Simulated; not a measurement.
Reaction (redistribution): `O=C=[N][Ti]([F])([F])[F]` + `O=C=[N][Sn]([F])([F])[F]` → `O=C=[N][Ti]([F])([F])[N]=C=O` + `[F][Sn]([F])([F])[F]`

Gas-phase electronic energies from the program, PBE0-D4/def2-TZVP geometries. CCSD(T)/CBS is the MP2 limit (def2-TZVPP, def2-QZVPP) plus CCSD(T) − MP2 in def2-TZVPP, frozen cores. Functionals use def2-TZVPP. HSE06 is defined as in plane-wave codes. Elements past krypton have def2 core potentials. For Sn, Ti outer-core shells are correlated without core-valence functions, which leaves a few kJ/mol of doubt a bond. Scalar relativity is left out up to krypton. Each species was taken in one conformer, which may not be the lowest.

| level | ΔE (kJ/mol) |
| --- | --- |
| HSE06-D4 | 44.5 |
| HF/CBS(def2) | 44.4 |

**Question.** What does CCSD(T)/CBS give? (Best estimate.)

**Answer.** The calculation gave: +39.0 kJ/mol. The listed levels differ from it by 5.5, 5.4 kJ/mol.

Largest T1 diagnostic among the species: 0.023, so the coupled-cluster value is less sure than usual.

From BLYP to BHLYP (50 % exact exchange), in def2-TZVPP and without D4, ΔE moves by +7.2 kJ/mol. At CCSD(T), def2-SVP lies +3.3 kJ/mol from the extrapolated value and def2-TZVPP +7.0 kJ/mol. Leaving LDA and LC-ωPBE aside and taking each functional with its dispersion term where it has one, the values, not all of them listed here, spread over 13.9 kJ/mol, from BLYP-D4 to ωB97X-V. LDA lies +3.4 kJ/mol from PBE without D4.

CCSD(T)/CBS has its own doubt, a few kJ/mol and more with outer-core shells, so smaller differences from it don't rank the levels.

Wall times of runs on species here (5 to 9 atoms): BLYP-D4/def2-TZVPP single point (4 runs), 1.9 to 3.9 s each on 2 to 4 threads, plus one NVIDIA H100 GPU for one of the runs; CCSD(T)/def2-TZVPP single point (4 runs), 26 s to 9.3 min each on 2 to 4 threads, plus one NVIDIA H100 GPU for one of the runs. They ran on various AMD EPYC and Arm Neoverse processors (where recorded). Some hosts and some GPUs were shared, and the program was a development build.
